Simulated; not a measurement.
All-electron atom: Ag2+ in [Kr] 4d8 5p1 (not the ground configuration). Method: scalar-relativistic Kohn-Sham, XLYP, spin-polarised, spherical densities, finite nucleus; open shells are filled with parallel spins first (spin-orbit coupling, left out, can overturn this in heavy ions); Fermi nuclear charge, rms radius 4.5454 fm; computed with a radial shooting solver on a logarithmic mesh with Libxc functionals.

Unscreened Slater integrals over Kohn-Sham orbitals (hartree). They are taken over the spin-up orbitals.

\begin{tabular}{lr}
integral & value \\ \hline
F0(5p,5p) & 0.31056 \\
F2(5p,5p) & 0.16868 \\
F0(5p,4d) & 0.38499 \\
F2(5p,4d) & 0.11256 \\
G1(5p,4d) & 0.044538 \\
G3(5p,4d) & 0.038173 \\
F0(5p,4p) & 0.39490 \\
F2(5p,4p) & 0.087539 \\
G0(5p,4p) & 0.017410 \\
G2(5p,4p) & 0.022203 \\
F0(5p,4s) & 0.39782 \\
G1(5p,4s) & 0.023952 \\
F0(4d,4d) & 0.71784 \\
F2(4d,4d) & 0.35885 \\
F4(4d,4d) & 0.23510 \\
F0(4d,4p) & 0.79833 \\
F2(4d,4p) & 0.39576 \\
G1(4d,4p) & 0.49898 \\
G3(4d,4p) & 0.30556 \\
F0(4d,4s) & 0.82325 \\
G2(4d,4s) & 0.36881 \\
F0(4p,4p) & 0.91157 \\
F2(4p,4p) & 0.47832 \\
F0(4p,4s) & 0.94907 \\
G1(4p,4s) & 0.64450 \\
F0(4s,4s) & 0.99220 \\
\end{tabular}

Derived for the open shells (J is the average intra-shell exchange parameter used in DFT+U). 4d: Racah B = F2/49 - 5 F4/441 = 0.004658 hartree, C = 35 F4/441 = 0.01866 hartree, C/B = 4.01, F4/F2 = 0.655, J = (F2 + F4)/14 = 0.04243 hartree. 5p: J = F2/5 = 0.03374 hartree.

The calculation behind this needed 0.32 s (wall time) on one thread (processor not recorded).
